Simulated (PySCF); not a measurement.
Species: BMe2(k2-BH4), C₂H₁₀B₂.
Bonds: B1–C2, B1–C6, B1–B10. Hydrogens: H13, H14 on B1; H3, H4, H5 on C2; H7, H8, H9 on C6; H11, H12, H13, H14 on B10.

Method: PBE0-D3(BJ)/def2-SVP geometry optimisation, gas phase (PySCF).

Task: What internal coordinates does the optimisation give?

Result: 
| bond | length (bohr) |
| --- | --- |
| B1–C2, B1–C6 | 2.990 |
| B1–B10 | 3.384 |
| B1–H13, B1–H14 | 2.595 |
| C2–H3 and 5 like bonds | 2.082 |
| B10–H11, B10–H12 | 2.279 |
| B10–H13, B10–H14 | 2.455 |

Bonds in one row agree within 0.02 bohr and their mean is given. A selection of angles:
| angle | degrees |
| --- | --- |
| C2–B1–C6 | 121.5 |
| C2–B1–B10 | 119.2 |
| C2–B1–H13 | 109.8 |
| B10–B1–H13 | 46.2 |
| H13–B1–H14 | 92.4 |
| B1–C2–H3 | 110.1 |
| B1–C2–H4 | 114.2 |
| H3–C2–H4 | 108.1 |
| H3–C2–H5 | 106.0 |
| B1–B10–H11 | 119.0 |
| B1–B10–H13 | 49.7 |
| H11–B10–H12 | 121.7 |
| H11–B10–H13 | 108.3 |
| H13–B10–H14 | 99.4 |
| B1–H13–B10 | 84.1 |

B10 (boron bonded to B and 4 H) has τ5 = (β − α)/60° = 0.04 from the two widest angles, 121.7° and 119.3° (0 for a square pyramid, 1 for a trigonal bipyramid). B1 (boron bonded to B, 2 C and 2 H) has τ5 = (β − α)/60° = 0.04 from the two widest angles, 121.5° and 119.3° (0 for a square pyramid, 1 for a trigonal bipyramid). The 4 heavy atoms lie in one plane (0.001 Å rms).

Point group: C2v (tolerance 0.08 Å). PBE0-D3(BJ)/def2-SVP frequencies: not computed here.

The PBE0-D3(BJ)/def2-SVP geometry optimisation behind this (14 atoms in its input) needed 60 s on one thread of Intel Xeon at 2.7 GHz, with a peak memory of 0.42 GiB. The host was shared with other jobs, which can slow a run.
